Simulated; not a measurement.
U84+, configuration [He] 2s2 2p4 (the NIST ground configuration).

All-electron calculation, scalar-relativistic Kohn-Sham, TASK exchange with Perdew-Wang LDA correlation, spin-polarised, spherical densities, finite nucleus; open shells are filled with parallel spins first (spin-orbit coupling, left out, can overturn this in heavy ions); meta-GGA in the generalised Kohn-Sham scheme; Fermi nuclear charge, rms radius 5.8571 fm. Program: a radial shooting solver on a logarithmic mesh with Libxc functionals.

Energy parts (hartree):
part                       energy
total                 -16143.8246
kinetic                20386.8661
electron-nucleus      -37113.7581
Hartree                  731.7530
exchange-correlation    -148.6857

Orbitals (lengths in bohr, moments of r in powers of bohr; r(max) is where P^2 peaks; r(90%) holds 90 % of the orbital's charge):
| orbital | occ. | eigenvalue (hartree) | r(max) | <r^4> | <r^2> | r(90%) |
|---|---|---|---|---|---|---|
| 1s up | 1 | -4624.237 | 0.008126 | 1.947e-07 | 0.0002612 | 0.0253 |
| 1s down | 1 | -4622.137 | 0.008123 | 1.943e-07 | 0.0002609 | 0.0252 |
| 2s up | 1 | -1126.564 | 0.04772 | 0.00002420 | 0.003741 | 0.0874 |
| 2s down | 1 | -1123.429 | 0.04775 | 0.00002431 | 0.003749 | 0.0875 |
| 2p up | 3 | -994.8488 | 0.04049 | 0.00002106 | 0.003280 | 0.0844 |
| 2p down | 1 | -990.6522 | 0.04057 | 0.00002125 | 0.003294 | 0.0846 |

The highest occupied level is 2p down at -26957 eV. For comparison, the ionisation energy in NIST's Atomic Spectra Database is 26150 eV (theoretical). In exact Kohn-Sham theory the highest level is minus the ionisation energy; the functional's error, spin-orbit coupling or QED terms that a run lacks, the filling of open shells and the uncertainty of a tabulated value can all part the two. Summed over all electrons, <r^2> = 0.02114 bohr^2, which gives a Langevin (diamagnetic) susceptibility term of -0.0167 x 10^-6 cm^3/mol.

Empty levels of this run are not shown, since the potential may be unsettled where no density lies.

The calculation behind this took 0.1 s (wall time) on one thread (processor not recorded).
